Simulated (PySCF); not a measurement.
PySCF was given this input:
```python
from pyscf import gto, scf, mp

mol = gto.M(
    atom='''
C    -0.01277935    0.00575548    0.78091376
Cl    0.02591339    1.46008427   -0.22991785
Cl   -0.01872900   -1.46331993   -0.20910236
H    -0.92568470    0.02391950    1.37405321
H     0.88022607   -0.00344613    1.40380793
''',
    basis='aug-cc-pvdz',
    verbose=4,
    max_memory=1800,
)

mf = scf.RHF(mol)
mf.kernel()

pt = mp.MP2(mf, frozen=11)
pt.kernel()
print('E(MP2) = %.10f' % pt.e_tot)
```

What is the computed number of basis functions (MP2/aug-cc-pVDZ run with PySCF)?

95

What SCF-reference dipole moment does MP2/aug-cc-pVDZ give?

1.89 D

Predict the SCF-reference HOMO energy from MP2/aug-cc-pVDZ.

-12.16 eV

Give the total energy at the level MP2/aug-cc-pVDZ.

-958.4837 Eh
